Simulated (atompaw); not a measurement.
## Pseudopotential generation for I: PAW (atompaw), PBE, scalar-relativistic.

atompaw 4.2.0.5 was run on this input:

```
I 53
GGA-PBE scalarrelativistic loggrid 1500 logderivrange -6 5 276
5 5 4 0 0 0
5 0 1.75
5 1 5.25
0 0 0
c
c
c
c
v
c
c
c
v
c
v
2
2.30 1.70 1.85 1.40
y
-0.85
n
y
1
n
y
-0.85
n
custom polynom2 7 10 vanderbiltortho sinc
3 0 ultrasoft
1.65
2.30
2.30
2.30
2.30
1.40
PWSCFOUT
UPFDX 0.0125d0 UPFXMIN -7.d0 UPFZMESH 53.d0
END
```

Command:

```bash
atompaw < I.input > I.log
```

Output (summary file):

```
[... start of the log left out ...]
   Valence                  :     -551.01800375917855

 PAW parameters:
       lmax =            2
         rc =    2.3066717617671122
        irc =         1094
   rc_shape =    1.7139705336111337
    rc_vloc =    1.8541551886067384
    rc_core =    1.4020015246873838
   Vloc: Non norm-conserving form with l= 3;e=   0.0000E+00
   Projector type: improved polynomial pseudization + Vanderbilt ortho.
   Sinc^2 compensation charge shape zeroed at   1.7140E+00

 Number of basis functions     6
 No.   n  nodes  l      Energy         Cp coeff         Occ
  1    5    4    0   -0.1292911E+01  0.8425642E+01  0.1750000E+01
  2  999    5    0   -0.8500000E+00  0.4520345E+00  0.0000000E+00
  3    5    3    1   -0.5307995E+00  0.8043998E+02  0.5250000E+01
  4  999    4    1    0.1000000E+01  0.2948161E+01  0.0000000E+00
  5    4    1    2   -0.3719799E+01 -0.3841814E-01  0.1000000E+02
  6  999    2    2   -0.8500000E+00 -0.2512257E+01  0.0000000E+00

 Eigenvalues of overlap operator (in the basis of projectors):
    1       -3.16700176E-02
    2        1.00112886E-01
    3        5.41720948E+00
    4        1.42524739E+02
    5        1.75073655E+02
    6        5.20853607E+03

The overlap operator has at least one negative eigenvalue!
It might be not positive definite...
Program is stopping.
This probably means that your projectors are too similar
or that your PAW basis is incomplete.
Advice: try to change your input parameters (f.i. : reference energies).
```

The run stopped because the overlap operator built from these waves and projectors is not positive definite.

The run took about 4.8 s on one core of a shared server CPU.
